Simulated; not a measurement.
Total energies of SnClF3 from the program at PBE-D4/def2-TZVP, gas phase (1 Eh = 27.2114 eV = 2625.5 kJ/mol). The reference geometry is relaxed at PBE-D4/def2-SVP.

```xyz
5

Sn    0.003   -0.035    0.025
Cl   -0.161    1.851   -1.317
F     1.348    0.192    1.393
F     0.482   -1.594   -1.012
F    -1.672   -0.414    0.910
```

| state | geometry | energy (Eh) |
| --- | --- | --- |
| charge 0 singlet | reference | -973.85331 |
| charge 1 doublet | reference | -973.39304 |
| free Sn atom (triplet) | – | -214.24935 |
| free Cl atom (doublet) | – | -459.95840 |
| free F atom (doublet) | – | -99.66912 |

In the def2 sets Sn takes a core potential; there is no spin–orbit coupling.

(1) Work out the vertical ionisation energy to the doublet.

(2) What is the binding energy per atom against free atoms?

(1) E(charge 1 doublet) − E(charge 0 singlet) = -973.39304 − (-973.85331) = 0.46027 Eh = 12.52 eV. For comparison, −ε of the highest occupied level is 9.06 eV at this level, 3.46 eV less.

(2) Atoms: 1 × (-214.24935) + 1 × (-459.95840) + 3 × (-99.66912) = -973.21511 Eh. Binding: -973.21511 − (-973.85331) = 0.63820 Eh = 17.37 eV, or 3.47 eV for each of 5 atoms (no zero-point energy, no counterpoise term).

At PBE-D4/def2-TZVP the gap within one spin of the charge 1 doublet nearly closes, so an electron or hole may be smeared out by delocalisation error.

Time and hardware: of two timed runs behind this (PBE-D4/def2-TZVP single point; inputs of 5 atoms), the shorter took 2.1 s of wall time and the longer 11 s, on 2 threads of AMD EPYC 7R13. Launch command: `dft run in.yaml --threads 2 --pin off --events-out ev --progress --plain --max-ram 32768MiB --backend cpu`. The hosts were shared, and the program was a development build.
